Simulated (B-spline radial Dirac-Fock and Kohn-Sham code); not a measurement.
# Atomic SCF run for Rn⁴⁺

ΔSCF core binding energies without Breit or QED terms, calculated with a radial atomic solver. Keys: rel is the Hamiltonian (dirac, or spin-free x2c and nr, where L3 and M5 stand for the whole 2p and 3d shells), method is hf or an exchange,correlation pair (spin-unpolarised, also for the hole states), nuc the nuclear model, radius_factor scales its radius, rmax is the box in bohr, h the logarithmic mesh step, order the B-spline order, points the quadrature points per cell, c_factor scales the speed of light, and damp, ndamp, maxit and tol steer the iteration. The run stops when the commutator error falls below 10·tol·max(1, Z/10), or the numerical noise floor, and the energy has settled to about 1e-8 Ha; the virial ratio is −V/T.

Input (task.json):

```json
{"items": [{"Z": 86, "q": 4, "cfg": [[1, 0, 2], [2, 0, 2], [2, 1, 6], [3, 0, 2], [3, 1, 6], [3, 2, 10], [4, 0, 2], [4, 1, 6], [4, 2, 10], [4, 3, 14], [5, 0, 2], [5, 1, 6], [5, 2, 10], [6, 0, 2], [6, 1, 2]], "A": 222, "rrms": 5.6915, "do": "settings", "holes": ["K", "L3", "M5"],
  "settings": [{"rel": "dirac", "method": "hf", "nuc": "fermi", "radius_factor": 1.0, "rmax": 45.0, "h": 0.3, "order": 7, "points": 10, "c_factor": 1.0, "maxit": 60, "damp": 0.5, "ndamp": 3, "tol": 1e-08}]}]}
```

Command: `python xray2_run.py task.json out`

Ground-state iterations:

```
iter   energy (Ha)        error
   1   -23594.86432972  2.68e+00
   2   -23598.01308264  1.59e-01
   3   -23598.20182069  5.55e-02
   4   -23598.22434799  2.08e-02
   5   -23598.22823915  4.49e-03
   6   -23598.22847680  7.59e-04
   7   -23598.22848129  3.32e-04
   8   -23598.22848242  4.58e-05
   9   -23598.22848245  2.29e-06
  10   -23598.22848245  2.00e-07
```

The ground state converged in 10 iterations, with total energy -23598.22848 Ha, virial ratio 1.84455 and highest orbital energy -48.03 eV. ΔSCF binding energies: K (1s) 99027.0 eV, L3 (2p3/2) 14710.4 eV, M5 (3d5/2) 2943.6 eV.
